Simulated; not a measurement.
Bh III, configuration [Rn] 5f14 6d3 7s1 6f1 (not the ground configuration).

Calculated with a radial shooting solver on a logarithmic mesh with Libxc functionals: scalar-relativistic Kohn-Sham, XLYP, spin-polarised, spherical densities, finite nucleus; open shells are filled with parallel spins first (spin-orbit coupling, left out, can overturn this in heavy ions); Fermi nuclear charge, rms radius 5.97 fm (estimated from 0.836 A^(1/3) + 0.57 fm).

Energy parts (eV):
part                       energy
total                 -1128770.52
kinetic                1439705.36
electron-nucleus      -2957037.53
Hartree                 405641.01
exchange-correlation    -17079.35

Orbitals (lengths in bohr, moments of r in powers of bohr; <r^-3> diverges for s and p1/2; r(max) is where P^2 peaks):
\begin{tabular}{lrrrrrr}
orbital & occ. & eigenvalue (eV) & <r^-3> & <1/r> & r(max) & <r^2> \\ \hline
1s up & 1 & -169910.3 & - & 166.9 & 0.005939 & 0.0001649 \\
1s down & 1 & -169910.2 & - & 166.9 & 0.005939 & 0.0001649 \\
2s up & 1 & -33846.21 & - & 39.42 & 0.03747 & 0.002412 \\
2s down & 1 & -33846.11 & - & 39.42 & 0.03747 & 0.002412 \\
2p up & 3 & -26239.03 & 93270 & 29.47 & 0.03389 & 0.002396 \\
2p down & 3 & -26238.94 & 93270 & 29.47 & 0.03389 & 0.002396 \\
3s up & 1 & -8965.537 & - & 14.21 & 0.1077 & 0.01559 \\
3s down & 1 & -8965.498 & - & 14.21 & 0.1077 & 0.01559 \\
3p up & 3 & -6920.593 & 24060 & 11.50 & 0.1147 & 0.01808 \\
3p down & 3 & -6920.552 & 24060 & 11.50 & 0.1147 & 0.01808 \\
3d up & 5 & -5553.603 & 2257 & 10.43 & 0.09466 & 0.01533 \\
3d down & 5 & -5553.535 & 2257 & 10.43 & 0.09466 & 0.01533 \\
4s up & 1 & -2505.052 & - & 6.229 & 0.2385 & 0.06995 \\
4s down & 1 & -2504.967 & - & 6.229 & 0.2385 & 0.06995 \\
4p up & 3 & -1841.876 & 6834 & 5.191 & 0.2632 & 0.08630 \\
4p down & 3 & -1841.797 & 6833 & 5.191 & 0.2632 & 0.08630 \\
4d up & 5 & -1321.077 & 600.6 & 4.662 & 0.2657 & 0.09307 \\
4d down & 5 & -1320.984 & 600.6 & 4.662 & 0.2657 & 0.09306 \\
4f up & 7 & -819.0114 & 140.4 & 4.313 & 0.2250 & 0.08547 \\
4f down & 7 & -818.9222 & 140.4 & 4.313 & 0.2250 & 0.08546 \\
5s up & 1 & -632.5563 & - & 2.927 & 0.4789 & 0.2756 \\
5s down & 1 & -632.3554 & - & 2.927 & 0.4789 & 0.2756 \\
5p up & 3 & -415.0803 & 1875 & 2.434 & 0.5430 & 0.3640 \\
5p down & 3 & -414.8992 & 1874 & 2.434 & 0.5430 & 0.3640 \\
5d up & 5 & -230.1433 & 142.2 & 2.063 & 0.6001 & 0.4776 \\
5d down & 5 & -229.9544 & 142.2 & 2.064 & 0.6001 & 0.4771 \\
5f up & 7 & -60.8022 & 21.53 & 1.575 & 0.6860 & 0.8120 \\
5f down & 7 & -60.3641 & 21.71 & 1.582 & 0.6855 & 0.8009 \\
6s up & 1 & -122.2829 & - & 1.281 & 0.9752 & 1.233 \\
6s down & 1 & -121.4384 & - & 1.288 & 0.9733 & 1.222 \\
6p up & 3 & -68.3735 & 326.3 & 0.9861 & 1.187 & 1.950 \\
6p down & 3 & -66.8037 & 334.3 & 0.9951 & 1.181 & 1.924 \\
6d up & 3 & -26.9615 & 13.84 & 0.6693 & 1.596 & 4.080 \\
6d down & 0 & -24.8503 & 13.93 & 0.6680 & 1.583 & 4.152 \\
6f up & 1 & -6.6327 & 0.2837 & 0.2535 & 4.011 & 26.38 \\
7s up & 1 & -27.1052 & - & 0.5141 & 2.244 & 6.779 \\
7s down & 0 & -25.2949 & - & 0.5040 & 2.273 & 6.968 \\
\end{tabular}

The highest occupied level is 6f up at -6.633 eV. The configuration is held as typed, so some empty levels lie below it. Summed over all electrons, <r^2> = 81.37 bohr^2, which gives a Langevin (diamagnetic) susceptibility term of -64.4 x 10^-6 cm^3/mol. The density falls to 0.001 e/bohr^3 at r = 4.57 bohr. Spin moment in Bohr magnetons: 5.

The run behind this took 0.51 s of wall time on one thread (processor not recorded).
